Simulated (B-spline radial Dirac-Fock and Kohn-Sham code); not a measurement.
## Scattering functions of Bh³³⁺

System: Bh³³⁺, configuration 1s2 2s2 2p6 3s2 3p6 3d10 4s2 4p6 4d10 4f14 5s2 5p6 5d6 (predicted ground configuration).

Calculated with an atomic code on a B-spline grid, using relativistic Hartree-Fock (Dirac-Fock) wave functions, averaged over the configuration. f₀ is the Fourier transform of the spherical electron density, S the Waller-Hartree incoherent function, and s = sin θ/λ.

```csv
s (Å⁻¹),f₀,S
0,74.000,0.000
0.05,73.860,0.115
0.1,73.442,0.454
0.15,72.756,1.004
0.2,71.816,1.744
0.25,70.642,2.645
0.3,69.257,3.678
0.35,67.688,4.811
0.4,65.965,6.014
0.45,64.118,7.261
0.5,62.178,8.530
0.6,58.136,11.073
0.7,54.055,13.562
0.8,50.105,15.971
0.9,46.403,18.299
1,43.015,20.543
1.1,39.960,22.694
1.2,37.226,24.735
1.4,32.580,28.435
1.6,28.766,31.625
1.8,25.537,34.408
2,22.770,36.916
2.5,17.638,42.474
3,14.625,47.310
3.5,12.794,51.414
4,11.356,54.707
5,8.736,59.315
6,6.742,62.407
```

f₀ starts at the number of electrons, 74, and has fallen to half at s ≈ 1.21 Å⁻¹. The sum of ⟨r²⟩ over the electrons is 7.625 bohr².
